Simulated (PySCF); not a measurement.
Al2(mu-H)2(Cl)4 (Al₂Cl₄H₂), SMILES [Cl][AlH][Cl].[Cl][AlH][Cl] (of the two monomers; the molecule is their bridged dimer), neutral, multiplicity 1.

Geometry optimised at PBE0-D3(BJ)/def2-SVP. The isomer is the one that the SMILES or the coordinates give; other isomers of the formula were not compared.

The numbers are results of PBE0-D3(BJ)/def2-SVP in PySCF, not measurements.

Frequencies are harmonic and unscaled.

```
mode  ν (cm⁻¹)  IR (km/mol)  Raman (Å⁴/amu)  depolarisation  moving atoms (share of kinetic energy)
----  --------  -----------  --------------  --------------  --------------------------------------
1           42          1.3             0.0               –                                 Cl 94 %
2           51          0.0             0.0               –                                Cl 100 %
3          101          0.0             2.5            0.68                                 Cl 99 %
4          115          0.0             2.6            0.75                        Cl 75 %, Al 25 %
5          148         33.2             0.0               –                        Cl 66 %, Al 33 %
6          160         29.3             0.0               –                        Al 68 %, Cl 28 %
7          167          0.0             0.2            0.75                        Al 88 %, Cl 11 %
8          293          0.0            11.6            0.11                        Cl 76 %, Al 24 %
9          464        130.5             0.0               –                        Cl 62 %, Al 37 %
10         569          0.0             6.6            0.12                        Al 74 %, Cl 25 %
11         633        155.3             0.0               –                        Al 59 %, Cl 34 %
12         638          0.0             2.8            0.75                        Al 68 %, Cl 32 %
13         646          0.0            11.1            0.75                                  H 99 %
14         856        348.8             0.0               –                          H 90 %, Al 9 %
15        1357          0.0            22.6            0.75                                  H 99 %
16        1385        238.5             0.0               –                                  H 95 %
17        1516       1256.2             0.0               –                                  H 97 %
18        1587          0.0            94.1            0.07                                  H 99 %
```
